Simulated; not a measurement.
## A relaxation, step by step

C$_{2}$H$_{8}$AlNO, singlet, PBE0-D4/def2-TZVP. Settings:

```yaml
hamiltonian: {xc: pbe0, dispersion: d4}
relax: {f_tol: 0.005, max_steps: 200}
```

Start, a step off a saddle point along its unstable mode:

| atom | x (Å) | y (Å) | z (Å) |
| --- | --- | --- | --- |
| Al1 | 1.3329 | 0.0392 | 1.3196 |
| N2 | -0.0475 | 0.0003 | 0.0446 |
| C3 | -0.3913 | -1.2233 | -0.6323 |
| C4 | -0.4061 | 1.1872 | -0.6878 |
| O5 | 0.0383 | 0.0560 | 2.4023 |
| H6 | -0.4164 | 0.0331 | 1.5338 |
| H7 | 2.8959 | 0.0453 | 1.1082 |
| H8 | -0.2418 | -2.0853 | 0.0315 |
| H9 | 0.2168 | -1.3733 | -1.5336 |
| H10 | -1.4495 | -1.2338 | -0.9357 |
| H11 | -0.2672 | 2.0808 | -0.0645 |
| H12 | 0.2002 | 1.3029 | -1.5954 |
| H13 | -1.4644 | 1.1709 | -0.9909 |

| step | energy less the last (meV) | largest force component (eV/Å) |
| --- | --- | --- |
| 1 | 1758.5 | 2.737 |
| 2 | 1326.9 | 1.477 |
| 3 | 1044.0 | 2.029 |
| 4 | 799.7 | 1.375 |
| 5 | 602.2 | 0.985 |
| 6 | 484.6 | 0.602 |
| 7 | 409.8 | 0.389 |
| 8 | 401.0 | 0.561 |
| 9 | 398.4 | 0.639 |
| 10 | 380.8 | 0.383 |
| 11 | 362.8 | 0.301 |
| 12 | 339.9 | 0.389 |
| 13 | 303.1 | 0.481 |
| 14 | 262.0 | 0.365 |
| 15 | 214.3 | 0.417 |
| 16 | 156.2 | 0.389 |
| 17 | 105.0 | 0.283 |
| 18 | 62.0 | 0.189 |
| 19 | 43.6 | 0.872 |
| 20 | 11.6 | 0.100 |
| 21 | 6.1 | 0.137 |
| 22 | 3.8 | 0.220 |
| 23 | 3.1 | 0.104 |
| 24 | 0.1 | 0.014 |
| 25 | 0.1 | 0.024 |
| 26 | 0.0 | 0.013 |
| 27 | 0.0 | 0.003 |

Step 4, positions (Å) and forces (eV/Å):

| atom | x | y | z | Fx | Fy | Fz |
| --- | --- | --- | --- | --- | --- | --- |
| Al1 | 1.218 | 0.038 | 1.278 | -0.997 | -0.002 | -0.398 |
| N2 | -0.027 | -0.001 | -0.055 | 0.512 | -0.008 | -0.112 |
| C3 | -0.368 | -1.226 | -0.735 | 0.007 | -0.039 | 0.078 |
| C4 | -0.383 | 1.187 | -0.791 | 0.007 | 0.043 | 0.082 |
| O5 | 0.255 | 0.067 | 2.684 | -0.759 | -0.054 | -0.855 |
| H6 | -0.550 | 0.038 | 2.089 | 0.422 | 0.060 | 1.375 |
| H7 | 2.736 | 0.048 | 1.212 | 0.829 | 0.005 | -0.004 |
| H8 | -0.123 | -2.082 | -0.094 | -0.044 | -0.072 | -0.098 |
| H9 | 0.157 | -1.370 | -1.693 | -0.005 | 0.047 | 0.011 |
| H10 | -1.448 | -1.283 | -0.944 | 0.039 | 0.017 | 0.005 |
| H11 | -0.147 | 2.073 | -0.191 | -0.046 | 0.067 | -0.104 |
| H12 | 0.141 | 1.291 | -1.756 | -0.004 | -0.047 | 0.014 |
| H13 | -1.462 | 1.221 | -1.002 | 0.040 | -0.017 | 0.006 |

Last step (27):

```xyz
13
angstrom
Al 0.7920 0.3841 1.4079
N -0.0013 0.1321 -0.1574
C -0.7429 -1.0422 -0.5385
C 0.0373 1.1221 -1.2061
O 0.7445 -0.7772 2.6420
H 0.3073 -1.6244 2.6057
H 1.5691 1.7255 1.6732
H -0.7563 -1.7774 0.2703
H -0.3067 -1.5310 -1.4220
H -1.7878 -0.8028 -0.7848
H 0.6060 2.0003 -0.8890
H 0.5104 0.7302 -2.1183
H -0.9717 1.4608 -1.4832
```

Hardware: 8 CPU threads of a Oxide Virtual Turin-like, shared host. Wall time about 54 s.
